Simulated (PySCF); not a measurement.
Gas-phase reaction: 4 GaH3.NH3 + 3 C4H8 (1-butene) = 4 Ga(CH3)3.NH3

Method: PySCF energies plus ideal-gas RRHO corrections (1 bar). † marks an energy on the PBE0/def2-TZVP geometry and frequencies; other levels use their own. MP2 freezes the core. 6-31G* has spherical d functions here. All species are closed-shell singlets. Ga: all electrons, no relativistic terms. Adducts (GaH3.NH3, Ga(CH3)3.NH3) have no counterpoise correction, and HF, PBE, BLYP, B3LYP and PBE0 lack dispersion. GaH3.NH3: computed as isolated molecules; such fragments, hydroxides, amides, oligomers or adducts are transient or little studied in the gas. MP2 isn't extrapolated to the basis-set limit.

| level | ΔH°(298 K), kJ |
|---|---|
| BLYP/def2-TZVP† | ___ |
| HF/6-31G* | -371 |
| HF/def2-TZVP† | ___ |
| MP2/def2-TZVPP† | ___ |
| PBE0/def2-SVP† | -493 |
| PBE0/def2-TZVP | ___ |
| r2SCAN/def2-TZVP† | -543 |
| ωB97M-V/def2-TZVP† | -540 |

Question: What belongs in the gaps?

Answer: 
- BLYP/def2-TZVP†, ΔH°(298 K), kJ: -433
- HF/def2-TZVP†, ΔH°(298 K), kJ: -377
- MP2/def2-TZVPP†, ΔH°(298 K), kJ: -640
- PBE0/def2-TZVP, ΔH°(298 K), kJ: -530
